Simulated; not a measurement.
The structure below was handed to an optimiser as a first guess. Al(OH)2 (intended: SMILES [OH][Al][OH]), every atom displaced at random, sigma 0.30 A.

```xyz
5

Al    -0.0709    -0.1842     0.0591
O      1.3271    -0.0343    -0.8190
H      1.8516     0.6168    -1.7955
O     -1.1636    -0.9067     0.9944
H     -1.9441     0.5084     1.5611
```
Charge 0, spin multiplicity 2.

Method: B3LYP (VWN5)/def2-TZVP, unrestricted.

After 12 energy evaluations the energy has fallen by 113.3 kcal/mol and the intended bonds are there. Against the start: Newly counted as bonds: O2–H3 (1.29 → 0.96 Å), O4–H5 (1.71 → 0.96 Å). The end point (C2v): minimum.

Final geometry:
Distances (Å): Al1–O2 1.705, Al1–O4 1.705, O2–H3 0.959, O4–H5 0.959; angles (°): O2–Al1–O4 116.3, Al1–O2–H3 123.0, Al1–O4–H5 123.0.

At the end point <S²> = 0.75. Bonds are judged by distance (1.2 times the sum of covalent radii, 1.32 for bridging hydrogen, 1.5 where pieces are held stiffly; atoms across a flat four-ring of two O, N, S or halogen bridges, and doubly bridged s-block atoms, are not joined).

The first relaxation and Hessian took about 100 core-seconds (a rough figure).
